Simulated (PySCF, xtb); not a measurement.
Al(Me)2(PH2) (C2H8AlP), SMILES [CH3][Al]([CH3])[PH2].

xtb 6.7.1 with GFN2-xTB at its own geometry gives an orbital gap of 3.64 eV and a dipole moment of 2.16 D.

Geometry: PBE0-D3(BJ)/def2-SVP. The structure was generated by enumeration; whether it is a known compound was not checked. Other conformers were not sampled.

### Question
What does PBE/def2-TZVP run with PySCF give? (The exact figures need the calculation; the answer reports its results.)

### Answer
gap 4.21 eV (levels -5.77 and -1.56 eV), dipole 1.36 D.
